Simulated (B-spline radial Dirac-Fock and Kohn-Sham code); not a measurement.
## Form factor and incoherent scattering function of U⁸⁹⁺

System: U⁸⁹⁺, [He] 2s1.

The run's input, task.json:

```json
{"items": [{
  "Z": 92,
  "q": 89,
  "cfg": [[1, 0, 2], [2, 0, 1]],
  "A": 238,
  "rrms": 5.8571,
  "do": ["scatter"],
  "s": [0.0, 0.05, 0.1, 0.15, 0.2, 0.25, 0.3, 0.35, 0.4, 0.45, 0.5, 0.6, 0.7, 0.8, 0.9, 1.0, 1.1, 1.2, 1.4, 1.6, 1.8, 2.0, 2.5, 3.0, 3.5, 4.0, 5.0, 6.0],
  "pz": [0, 0.1, 0.14, 0.21, 0.3, 0.44, 0.63, 0.91, 1.3, 1.9, 2.7, 4.0, 5.7, 8.2, 12.0, 17.0, 25.0, 36.0, 52.0, 75.0, 110.0],
  "hv_scatter": [1000, 2000, 5000, 17479.3, 20000, 30000, 100000, 1000000]
}]}
```

Launch: `python xray_run.py task.json out`

Calculated with a radial finite-basis atomic code, using configuration-average Dirac-Fock orbitals. f₀ is the Fourier transform of the spherical electron density, S the Waller-Hartree incoherent function, and s = sin θ/λ.

```csv
s (Å⁻¹),f₀,S
0,3.000,0.000
0.05,3.000,0.000
0.1,3.000,0.001
0.15,2.999,0.001
0.2,2.999,0.002
0.25,2.998,0.004
0.3,2.997,0.005
0.35,2.996,0.007
0.4,2.995,0.010
0.45,2.994,0.012
0.5,2.993,0.015
0.6,2.989,0.021
0.7,2.985,0.029
0.8,2.981,0.038
0.9,2.976,0.048
1,2.970,0.059
1.1,2.964,0.071
1.2,2.958,0.084
1.4,2.943,0.112
1.6,2.926,0.145
1.8,2.907,0.180
2,2.886,0.219
2.5,2.826,0.325
3,2.757,0.441
3.5,2.681,0.560
4,2.601,0.679
5,2.433,0.900
6,2.266,1.086
```

f₀ starts at the number of electrons, 3. The sum of ⟨r²⟩ over the electrons is 0.004071 bohr².
